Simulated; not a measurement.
CH6Cl2Si, closed shell: at a first-order saddle point.

The input file, in.yaml:

```yaml
crystal:
  periodic: [false, false, false]
  atoms:
    - {symbol: Si, position_ang: [-0.347829, -0.801660, -0.529769]}
    - {symbol: Cl, position_ang: [0.919089, -1.716888, 1.388652]}
    - {symbol: H, position_ang: [0.722408, -1.406287, -1.325102]}
    - {symbol: H, position_ang: [-1.498875, -1.410322, 0.139626]}
    - {symbol: Cl, position_ang: [-1.360176, 0.239680, -2.062305]}
    - {symbol: H, position_ang: [0.552358, -0.086600, 0.837331]}
    - {symbol: C, position_ang: [0.234963, 1.020902, 0.359311]}
    - {symbol: H, position_ang: [0.813177, 1.341152, 1.238483]}
    - {symbol: H, position_ang: [-0.774661, 1.408737, 0.475430]}
    - {symbol: H, position_ang: [0.739544, 1.411387, -0.521658]}
basis:
  gaussian: {orbitals: def2-TZVPP}
hamiltonian: {xc: {name: wB97X-V}}
```

Launched with

```bash
dft run in.yaml --threads 4 --pin off --events-out ev --progress --plain --max-ram 9574MiB
```

Output of the program:

```
Functional definition: wB97X-V
  name "wB97X-V"
  cite "Mardirossian & Head-Gordon, Phys. Chem. Chem. Phys. 16, 9904 (2014) doi:10.1039/C3CP54374A"
  cite "Becke, J. Chem. Phys. 107, 8554 (1997) doi:10.1063/1.475007"
  cite "Vydrov & Van Voorhis, J. Chem. Phys. 133, 244103 (2010) doi:10.1063/1.3521275"
  parameter omega = 0.3/bohr
  parameter cx = 0.167
  parameter cx1 = 0.603
  parameter cx2 = 1.194
  parameter css0 = 0.556
  parameter css1 = -0.257
  parameter cos0 = 1.219
  parameter cos1 = -1.850
  parameter b = 6.0
  parameter c = 0.01
  exchange = spin_sum(e_x_unif_sr(omega)*poly(b97_u_x, 1 - cx, cx1, cx2)) + cx*exact_x_sr(omega) + exact_x_lr(omega)
  correlation = spin_sum(e_c_pw_same_spin*poly(b97_u_same, css0, css1))
      + integral(e_c_pw_opposite_spin*poly(b97_u_opposite, cos0, cos1)) + vv10(b, c)
1445 factors; their error is unknown
299 factors; integrals over basis functions are off by at most 1.5e-5 eV
mean field evaluation 1: about -34051.7955 eV, gradient 3.1e1 eV
mean field evaluation 2: about -34053.2394 eV, gradient 2.1e1 eV
mean field evaluation 4: about -34054.0962 eV, gradient 7.4e-1 eV
mean field evaluation 8: about -34054.1435 eV, gradient 3.5e-1 eV
mean field evaluation 16: about -34054.1437 eV, gradient 2.8e-5 eV
mean field -34054.14366091 eV, -1251.4666968107 hartree, gradient 2.8e-5 eV, S^2 0.000000; 0 other end points of the search recorded, 0 dependent functions left out
reference -34054.14365901 eV, -1251.4666967408 hartree; 30, 30 occupied and 211, 211 virtual orbitals, 1445 factors
Total energy: -34054.14365901 eV, -1251.4666967408 hartree
```

The lines “mean field evaluation” count trial sets of orbitals through the whole run, from several starts and some on an approximate energy, so they need not fall steadily or lie above the final value.

Hardware: 4 CPU threads of an Arm Neoverse V1, shared host. Wall time 8 s; peak host memory 0.66 GiB.
